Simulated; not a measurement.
Neutral hydrogen, configuration 1s1. Calculated with a radial shooting solver on a logarithmic mesh with Libxc functionals: non-relativistic Kohn-Sham, PBE, spin-polarised, spherical densities, point nucleus; open shells are filled with parallel spins first.

Radial electron density D(r) = 4 pi r^2 rho(r):

| r (bohr) | D(r) (e/bohr) |
|---|---|
| 0.09995 | 0.03362 |
| 0.1074 | 0.03824 |
| 0.1164 | 0.04406 |
| 0.125 | 0.04998 |
| 0.1355 | 0.05740 |
| 0.1467 | 0.06581 |
| 0.1577 | 0.07431 |
| 0.1708 | 0.08487 |
| 0.1836 | 0.09547 |
| 0.1989 | 0.1086 |
| 0.2137 | 0.1216 |
| 0.2315 | 0.1375 |
| 0.2488 | 0.1532 |
| 0.2695 | 0.1723 |
| 0.2896 | 0.1908 |
| 0.3138 | 0.2131 |
| 0.3372 | 0.2344 |
| 0.3653 | 0.2595 |
| 0.3957 | 0.2860 |
| 0.4252 | 0.3107 |
| 0.4606 | 0.3389 |
| 0.495 | 0.3645 |
| 0.5363 | 0.3928 |
| 0.5763 | 0.4177 |
| 0.6243 | 0.4440 |
| 0.6709 | 0.4658 |
| 0.7268 | 0.4874 |
| 0.781 | 0.5036 |
| 0.8461 | 0.5173 |
| 0.9166 | 0.5256 |
| 0.985 | 0.5281 |
| 1.067 | 0.5245 |
| 1.147 | 0.5155 |
| 1.242 | 0.4988 |
| 1.335 | 0.4780 |
| 1.446 | 0.4489 |
| 1.554 | 0.4179 |
| 1.684 | 0.3792 |
| 1.809 | 0.3416 |
| 1.96 | 0.2982 |
| 2.106 | 0.2589 |
| 2.282 | 0.2164 |
| 2.472 | 0.1764 |
| 2.656 | 0.1435 |
| 2.877 | 0.1111 |
| 3.092 | 0.08602 |
| 3.35 | 0.06282 |
| 3.6 | 0.04596 |
| 3.9 | 0.03134 |
| 4.191 | 0.02144 |
| 4.54 | 0.01347 |
| 4.879 | 0.008502 |
| 5.285 | 0.004849 |
| 5.68 | 0.002787 |
| 6.153 | 0.001421 |

D(r) has 1 maximum, at r = 0.985 bohr.

The calculation behind this needed 3.5 s of wall time on one thread (processor not recorded).
